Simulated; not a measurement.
`BC(N)=[Se]` + `[SiH3]S` → `BC(=[Se])[SiH2]S` + NH₃ at 298.15 K and 1 bar (formal exchange of groups at a C–N bond).

Gas-phase electronic energies from the program, PBE0-D4/def2-TZVP geometries. CBS: MP2 limit from def2 TZ/QZ plus the TZ coupled-cluster correction, frozen cores. This one scheme is used for every species. For Se outer-core shells are correlated without core-valence functions, which leaves a few kJ/mol of doubt a bond. Scalar relativity is left out up to krypton. Each species was taken in one conformer, which may not be the lowest. Close contacts that the SMILES don't draw, and that count in the energies: Se···B 2.27 Å in `BC(N)=[Se]`; Se···B 2.31 Å in `BC(=[Se])[SiH2]S`.

```json
{"species": "`BC(N)=[Se]`", "CCSD(T)/CBS energy (Eh)": "-2520.64351", "H − E (kJ/mol)": "159.5", "S (J/(mol·K))": "302.6"}
{"species": "`[SiH3]S`", "CCSD(T)/CBS energy (Eh)": "-689.27336", "H − E (kJ/mol)": "102.7", "S (J/(mol·K))": "272.7"}
{"species": "`BC(=[Se])[SiH2]S`", "CCSD(T)/CBS energy (Eh)": "-3153.40045", "H − E (kJ/mol)": "165.0", "S (J/(mol·K))": "385.9"}
{"species": "NH₃", "CCSD(T)/CBS energy (Eh)": "-56.50880", "H − E (kJ/mol)": "100.5", "S (J/(mol·K))": "192.4"}
```

H − E and S are ideal-gas, rigid-rotor, harmonic terms from PBE0-D4/def2-TZVP, for one conformer and one mirror image of each species. 1 Eh = 2625.50 kJ/mol, R = 8.31446 J/(mol·K).

Task: By hand: ΔE, ΔH, ΔS and ΔG.

Result: ΔE = (-3153.40045) + (-56.50880) − (-2520.64351) − (-689.27336) = 0.00762 Eh = 20.0 kJ/mol. Δ(H − E) = 165.0 + 100.5 − 159.5 − 102.7 = 3.3, so ΔH = 23.3 kJ/mol. ΔS = 385.9 + 192.4 − 302.6 − 272.7 = 3.0 J/(mol·K). ΔG = 23.3 − 298.15 × (3.0)/1000 = 22.4 kJ/mol.

Task: By hand: the equilibrium constant, and the temperature at which ΔG would vanish if ΔH and ΔS stayed fixed.

Result: log₁₀ K = −ΔG/(RT ln 10) = -3.9. ΔG = 0 at ΔH/ΔS = 7767 K, far beyond where these terms or the molecules hold.

The number of gas molecules stays the same, so ΔS is small and ΔH decides. A doubt of 5 kJ/mol in ΔE shifts log₁₀ K by 0.9 here. Other conformers and mirror images would add mixing entropy, several J/(mol·K) or more a flexible species. Modes under 60 cm⁻¹, often nearly free rotors, make the harmonic entropy too high. These are equilibria of isolated gas molecules and say nothing of rates. Largest T1 diagnostic: 0.018 (customary marks: 0.02 for closed shells, 0.045 for open ones).

Wall times of runs on species here (4 to 10 atoms): PBE0-D4/def2-TZVP relaxation (4 runs), 2.4 s to 1.7 min each; PBE0-D4/def2-TZVP vibrational analysis (4 runs), 7.5 s to 3 min each. They ran on 2 to 4 threads of various AMD EPYC, Arm Neoverse and Intel Xeon processors (where recorded). Some hosts were shared, so the times are rough. The program was a development build.
